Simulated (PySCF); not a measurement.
C6H13, charge +1, singlet, at a GFN2-xTB geometry (a state made from the parent by changing its charge). Base run: PySCF with B3LYP/6-31G.

Here is a job for PySCF.
```python
from pyscf import gto, scf, dft

mol = gto.Mole()
mol.atom = '''
    C     2.295430   -0.421886    0.880919
    C     1.546876   -0.126130   -0.307409
    C     0.441087    0.756802   -0.378294
    C    -0.901946   -0.144096   -0.448338
    C    -2.035779    0.789880   -0.828142
    C    -1.144128   -0.808565    0.891168
    H     1.899504    0.041530    1.781743
    H     2.450162   -1.498402    1.008494
    H     3.321290   -0.057493    0.717056
    H     1.815897   -0.670914   -1.208841
    H     0.342936    1.419340    0.479996
    H     0.415968    1.302532   -1.322352
    H    -0.760644   -0.893413   -1.229772
    H    -2.955800    0.209293   -0.875091
    H    -2.170598    1.574224   -0.088009
    H    -1.882519    1.245159   -1.802596
    H    -1.219364   -0.075096    1.690328
    H    -2.092669   -1.340838    0.847397
    H    -0.373399   -1.531944    1.142214
'''
mol.basis = '6-31g'
mol.charge = 1
mol.spin = 0
mol.verbose = 4
mol.build()

mf = dft.RKS(mol)
mf.xc = 'b3lyp'
mf.kernel()
```

All variants below ran on the same shared machine, one core each. Differences are taken from exact integrals (base: -236.108770 Eh). The cheapest run took roughly 15 core-seconds.

```csv
setting,fitting functions,"cost, times the cheapest (rough)",difference in total energy (µEh)
auxbasis = even-tempered beta=2.0,541,1,-10730
auxbasis = even-tempered beta=3.0,365,1,-15411
auxbasis = def2-svp-ri,470,1,-7352
auxbasis = def2-universal-jkfit,684,1,-95
auxbasis = autoaux,603,1,-10431
base,-,1,reference
auxbasis = def2-tzvp-ri,651,1,-254
auxbasis = cc-pvqz-jkfit,1299,1,-33
only_dfj = on; auxbasis = def2-universal-jfit,437,2,-185
"exchange = seminumerical (SGX) (with mf = sgx.sgx_fit(mf, auxbasis='def2-universal-jfit'); with mf.with_df.dfj = True)",437,10,-188
```

Errors of the fitted Coulomb and exchange terms can cancel in the total.

Times come from a shared machine, hold the start-up and are rough.
